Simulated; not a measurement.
Reactions of F$_{2}$Ge$_{2}$H$_{4}$ (`[F][GeH]([F])[GeH3]`).

Gas-phase electronic energies from the program, PBE0-D4/def2-TZVP geometries. CCSD(T)/CBS adds triple-zeta CCSD(T) − MP2 to the extrapolated MP2 energy (def2 sets, frozen cores). This one scheme is used for every species. Functionals use def2-TZVPP. For Ge outer-core shells are correlated without core-valence functions, which leaves a few kJ/mol of doubt a bond. Scalar relativity is left out up to krypton. Each species was taken in one conformer, which may not be the lowest.

```json
{"reaction": "`[F][GeH]([F])[GeH3]` + H₂ → `[F][GeH2][GeH3]` + H–F", "PBE-D4 (kJ/mol)": "53", "r2SCAN-D4 (kJ/mol)": "61", "CCSD(T)/CBS(def2) (kJ/mol)": "48"}
{"reaction": "`[F][GeH]([F])[GeH3]` + `NC(O)O[SiH3]` → `N[CH](O)[GeH3]` + `[F][GeH]([F])[O][SiH3]`", "PBE-D4 (kJ/mol)": "6", "r2SCAN-D4 (kJ/mol)": "-2", "CCSD(T)/CBS(def2) (kJ/mol)": "-16"}
{"reaction": "`[F][GeH]([F])[GeH3]` + `C=CCOB(O)O` → `OB(O)[O][GeH3]` + `C=C[CH2][GeH]([F])[F]`", "PBE-D4 (kJ/mol)": "-75", "r2SCAN-D4 (kJ/mol)": "-88", "CCSD(T)/CBS(def2) (kJ/mol)": "-96"}
{"reaction": "`[F][GeH]([F])[GeH3]` + `O[SiH](F)F` → `[OH][GeH]([F])[F]` + `F[SiH](F)[GeH3]`", "PBE-D4 (kJ/mol)": "93", "r2SCAN-D4 (kJ/mol)": "99", "CCSD(T)/CBS(def2) (kJ/mol)": "100"}
```

Largest T1 diagnostic: 0.012, for `[F][GeH]([F])[GeH3]`.

Wall-clock times of runs on species here: PBE0-D4/def2-TZVP vibrational analysis (9 runs), 0.15 s to 2.4 min each. They ran on 2 to 4 threads of various AMD EPYC, Arm Neoverse and Intel Xeon processors (where recorded), plus one NVIDIA H100 GPU for 2 of the runs. Some shared hosts and GPUs; development build.
